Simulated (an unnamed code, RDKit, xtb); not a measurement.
Molecule: pentane-3-selenol, C$_{5}$H$_{12}$Se (charge 0, singlet). SMILES: CCC([SeH])CC

Atoms: C1, C2, C3, Se4, C5, C6, H7, H8, H9, H10, H11, H12, H13, H14, H15, H16, H17, H18. Bonds: C1-C2, C1-H7, C1-H8, C1-H9, C2-C3, C2-H10, C2-H11, C3-Se4, C3-C5, C3-H12, Se4-H13, C5-C6, C5-H14, C5-H15, C6-H16, C6-H17, C6-H18.

Optimised bond lengths (Å) and angles (degrees) at several levels: GFN-FF with xtb; UFF with RDKit; GFN1-xTB with xtb; GFN2-xTB with xtb; B3LYP-D3(BJ)/def2-TZVP with the unnamed code.

```json
[
 {"coordinate": "C1-C2", "GFN-FF": "1.519", "UFF": "1.529", "GFN1-xTB": "1.527", "GFN2-xTB": "1.522", "B3LYP-D3(BJ)/def2-TZVP": "1.524"},
 {"coordinate": "C1-H7", "GFN-FF": "1.092", "UFF": "1.111", "GFN1-xTB": "1.091", "GFN2-xTB": "1.088", "B3LYP-D3(BJ)/def2-TZVP": "1.093"},
 {"coordinate": "C1-H8", "GFN-FF": "1.093", "UFF": "1.110", "GFN1-xTB": "1.090", "GFN2-xTB": "1.087", "B3LYP-D3(BJ)/def2-TZVP": "1.091"},
 {"coordinate": "C1-H9", "GFN-FF": "1.091", "UFF": "1.110", "GFN1-xTB": "1.091", "GFN2-xTB": "1.088", "B3LYP-D3(BJ)/def2-TZVP": "1.090"},
 {"coordinate": "C2-C3", "GFN-FF": "1.530", "UFF": "1.541", "GFN1-xTB": "1.530", "GFN2-xTB": "1.525", "B3LYP-D3(BJ)/def2-TZVP": "1.528"},
 {"coordinate": "C2-H10", "GFN-FF": "1.097", "UFF": "1.112", "GFN1-xTB": "1.095", "GFN2-xTB": "1.094", "B3LYP-D3(BJ)/def2-TZVP": "1.094"},
 {"coordinate": "C2-H11", "GFN-FF": "1.099", "UFF": "1.112", "GFN1-xTB": "1.096", "GFN2-xTB": "1.094", "B3LYP-D3(BJ)/def2-TZVP": "1.096"},
 {"coordinate": "C3-Se4", "GFN-FF": "1.947", "UFF": "1.964", "GFN1-xTB": "1.958", "GFN2-xTB": "1.997", "B3LYP-D3(BJ)/def2-TZVP": "1.997"},
 {"coordinate": "C2-C1-H7", "GFN-FF": "111.2", "UFF": "110.4", "GFN1-xTB": "110.5", "GFN2-xTB": "110.5", "B3LYP-D3(BJ)/def2-TZVP": "110.9"},
 {"coordinate": "C2-C1-H8", "GFN-FF": "112.1", "UFF": "109.4", "GFN1-xTB": "110.2", "GFN2-xTB": "110.4", "B3LYP-D3(BJ)/def2-TZVP": "110.7"},
 {"coordinate": "C2-C1-H9", "GFN-FF": "111.2", "UFF": "110.9", "GFN1-xTB": "110.2", "GFN2-xTB": "110.6", "B3LYP-D3(BJ)/def2-TZVP": "111.3"},
 {"coordinate": "H7-C1-H8", "GFN-FF": "107.6", "UFF": "108.5", "GFN1-xTB": "108.7", "GFN2-xTB": "108.6", "B3LYP-D3(BJ)/def2-TZVP": "107.7"},
 {"coordinate": "H7-C1-H9", "GFN-FF": "107.1", "UFF": "109.4", "GFN1-xTB": "108.5", "GFN2-xTB": "108.4", "B3LYP-D3(BJ)/def2-TZVP": "107.8"}
]
```
